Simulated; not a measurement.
Z-matrix (Å, degrees):
```
C
O 1 1.2606
O 1 1.2606 2 116.14
H 2 0.9735 1 114.45 3 -180.00
H 3 0.9735 1 114.45 2 -180.00
H 1 1.0938 2 121.93 4 0.00
```
Charge +2, spin multiplicity 2.

Computed with frozen-core CCSD(T)/cc-pVTZ // PBE0-D4/def2-TZVP. The geometry is that of the parent before the electron was removed.

- HF energy: -188.43858 Ha (unrestricted; ⟨S²⟩ = 1.01, strongly spin-contaminated for a doublet; the MP2 and coupled-cluster values are built on this reference)
- MP2 correlation energy: -0.53899 Ha

Task: Estimate the CCSD correlation energy, the (T) correction, the total energy and the T1 diagnostic.

Result: 
```json
{
  "CCSD correlation energy": "-0.57804 Ha",
  "(T) correction": "-0.02205 Ha",
  "CCSD(T) total energy": "-189.03867 Ha",
  "T1 diagnostic": "0.034"
}
```
